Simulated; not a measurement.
The numbers below are computed, except where a source is named.
All-electron atom: Mn III in [Ne] 3s2 3p4 3d5 4f2 (not the ground configuration). Level of theory: Dirac Kohn-Sham, BP86, spin-unpolarised, spherical densities, finite nucleus; open shells fill j = l - 1/2 first; Fermi nuclear charge, rms radius 3.7057 fm (a radial shooting solver on a logarithmic mesh with Libxc functionals).

Normalised radial functions P(r) = r R(r) (large component), r in bohr:

```
   r/bohr * 3p3/2, o 3d5/2 (the largest magnitude, 1.15, reaches the edge; | marks zero, & curves that meet)
 0.008321                             &
 0.009609                             &
  0.01101                             &
  0.01271                             o*
  0.01468                             o*
  0.01696                             o*
  0.01943                             o*
  0.02244                             o *
  0.02591                             o *
  0.02993                             o  *
  0.03456                             o  *
   0.0396                             o   *
  0.04573                             o    *
  0.05281                             o     *
  0.06099                             o      *
  0.06988                             |o       *
   0.0807                             |o        *
   0.0932                             |o          *
   0.1076                             | o          *
   0.1243                             |  o          *
   0.1424                             |   o         *
   0.1645                             |    o        *
   0.1899                             |     o      *
   0.2194                             |       o  *
   0.2513                             |      *  o
   0.2903                             |  *        o
   0.3352                          *  |              o
   0.3871                    *        |                o
   0.4471              *              |                  o
   0.5122         *                   |                    o
   0.5915    *                        |                      o
   0.6832  *                          |                       o
    0.789  *                          |                      o
   0.9039    *                        |                     o
    1.044       *                     |                   o
    1.206            *                |                 o
    1.392                *            |              o
    1.608                    *        |           o
    1.842                        *    |        o
    2.128                          *  |     o
    2.457                            *|   o
    2.838                            *| o
    3.251                             *o
    3.755                             *o
    4.336                             &
    5.008                             &
    5.783                             &
    6.626                             &
    7.652                             &
    8.837                             &
    10.21                             &
    11.69                             &
     13.5                             &
     15.6                             &
```

3p3/2: eigenvalue -98.978 eV, 1 radial node at r = 0.313 bohr, <r> = 0.871 bohr, 90 % of the charge inside 1.33 bohr. 3d5/2: eigenvalue -49.234 eV, 0 radial nodes, <r> = 0.964 bohr, 90 % of the charge inside 1.58 bohr.

Timing: the run behind this took 0.13 s on one thread of Arm Neoverse N1. The host was shared with other jobs, which can slow a run.
